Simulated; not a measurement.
Cost and result for the atomization energy of C$_{3}$H$_{2}$F$_{4}$ (`C=C(F)C(F)(F)F`) (9 atoms, 8 bonds).

Cartesian coordinates in Å:
```
C -0.075 0.696 1.250
C 0.365 -0.174 0.367
F 1.360 -1.021 0.618
C -0.161 -0.356 -1.031
F -0.619 -1.598 -1.210
F -1.155 0.493 -1.286
F 0.802 -0.152 -1.933
H 0.369 0.752 2.234
H -0.886 1.360 0.992
```

Total charge 0; spin multiplicity 1. The structure was optimised at the PBE0-D4/def2-TZVP level. Program: an electronic-structure code. All runs use 4 threads of a server CPU on a shared host. Times are those of one run each, without the atoms' runs, and a repeat can differ threefold. Electronic energies, without spin–orbit coupling; frozen cores. CCSD(T)/CBS adds CCSD(T) − MP2 in def2-TZVPP to the MP2 limit, and its time is that of the two runs behind it. T1 = 0.012.

CCSD(T)/CBS is a level of theory with its own doubt, some kJ/mol a heavy atom from the limit and from the frozen cores, so smaller differences don't rank the functionals.

```json
{"level": "LDA (SPW92)/def2-TZVPP", "functions": "245", "wall time": "1.1 s", "atomization (kcal/mol)": "1101.1", "difference from CCSD(T)/CBS": "193.0", "per bond": "24.1"}
{"level": "revPBE-D4/def2-TZVPP", "functions": "245", "wall time": "1.7 s", "atomization (kcal/mol)": "918.2", "difference from CCSD(T)/CBS": "10.1", "per bond": "1.3"}
{"level": "BLYP-D4/def2-TZVPP", "functions": "245", "wall time": "1.7 s", "atomization (kcal/mol)": "916.3", "difference from CCSD(T)/CBS": "8.2", "per bond": "1.0"}
{"level": "PBE-D4/def2-TZVPP (with forces)", "functions": "245", "wall time": "2 s", "atomization (kcal/mol)": "954.7", "difference from CCSD(T)/CBS": "46.6", "per bond": "5.8"}
{"level": "PBE0-D4/def2-TZVPP", "functions": "245", "wall time": "2.5 s", "atomization (kcal/mol)": "919.0", "difference from CCSD(T)/CBS": "10.9", "per bond": "1.4"}
{"level": "BHLYP-D4/def2-TZVPP", "functions": "245", "wall time": "2.7 s", "atomization (kcal/mol)": "858.4", "difference from CCSD(T)/CBS": "-49.7", "per bond": "-6.2"}
{"level": "CAM-B3LYP-D4/def2-TZVPP", "functions": "245", "wall time": "3 s", "atomization (kcal/mol)": "916.4", "difference from CCSD(T)/CBS": "8.3", "per bond": "1.0"}
{"level": "PBE-QIDH/def2-TZVPP", "functions": "245", "wall time": "4.9 s", "atomization (kcal/mol)": "906.1", "difference from CCSD(T)/CBS": "-2.0", "per bond": "-0.3"}
{"level": "B97M-V/def2-TZVPP", "functions": "245", "wall time": "6 s", "atomization (kcal/mol)": "911.6", "difference from CCSD(T)/CBS": "3.5", "per bond": "0.4"}
{"level": "CCSD(T)/def2-SVP", "functions": "108", "wall time": "8 s", "atomization (kcal/mol)": "869.0", "difference from CCSD(T)/CBS": "-39.1", "per bond": "-4.9"}
{"level": "MP2/def2-QZVPP", "functions": "459", "wall time": "20 s", "atomization (kcal/mol)": "936.2", "difference from CCSD(T)/CBS": "28.1", "per bond": "3.5"}
{"level": "CCSD(T)/def2-TZVPP", "functions": "245", "wall time": "3.3 min", "atomization (kcal/mol)": "883.3", "difference from CCSD(T)/CBS": "-24.8", "per bond": "-3.1"}
{"level": "CCSD(T)/CBS(def2)", "functions": "–", "wall time": "3.6 min", "atomization (kcal/mol)": "908.1", "difference from CCSD(T)/CBS": "0.0", "per bond": "0.0"}
```

Leaving LDA and LC-ωPBE aside and taking each functional with its dispersion term where it has one, the values spread over 96.3 kcal/mol, from BHLYP-D4 to PBE-D4. LDA lies +150.2 kcal/mol from PBE without D4, its usual overbinding. From r2SCAN to r2SCAN0 (25 % exact exchange), in def2-TZVPP and without D4, the atomization energy moves by −28.9 kcal/mol: exact exchange takes away binding that semilocal exchange gives to molecules. The D4 term adds +6.2 kcal/mol with B3LYP and +3.2 kcal/mol with PBE0; it sums over pairs of atoms, weighted by their polarisabilities, and B3LYP, whose exchange is more repulsive, gets the larger term.

B3LYP here is the variant with VWN-RPA as its local correlation; programs differ in this.
